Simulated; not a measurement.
Ionisation of neutral lawrencium, [Rn] 5f14 7s2 7p1, to [Rn] 5f14 7s2 as the strength of local exchange is varied. Method: Dirac Kohn-Sham, Slater X-alpha exchange (alpha = 2/3 is LDA exchange), no correlation, spin-unpolarised, spherical densities, point nucleus; open shells fill j = l - 1/2 first; computed with a radial shooting solver on a logarithmic mesh with Libxc functionals.

| alpha | E(Lr) (hartree) | exchange (hartree) | IE (eV) | -e of the level emptied (eV) | <r> of it (bohr) |
|---|---|---|---|---|---|
| 0.667 | -37756.1712 | -565.7872 | 4.027 | 1.732 (7p1/2) | 4.666 |
| 0.875 | -37933.0477 | -745.9178 | 5.053 | 2.612 (7p1/2) | 4.248 |
| 0.889 | -37944.9844 | -758.1047 | 5.126 | 2.676 (7p1/2) | 4.224 |
| 0.914 | -37966.3098 | -779.8866 | 5.258 | 2.793 (7p1/2) | 4.182 |
| 0.925 | -37975.6969 | -789.4786 | 5.316 | 2.845 (7p1/2) | 4.164 |

NIST Atomic Spectra Database: 4.96 +/- 0.05 eV (measured). The Delta-SCF value meets it near alpha = 0.86. Spin polarisation and multiplet splitting are left out, so open shells lie too high by an amount that depends on their filling.

Beside tabulated values, note that spin-unpolarised runs miss the spin-polarisation part of the exchange energy of open shells.

Run times: 10 timed runs behind this took 0.16 to 0.2 s of wall time each (median 0.17 s), on one thread (processor not recorded).
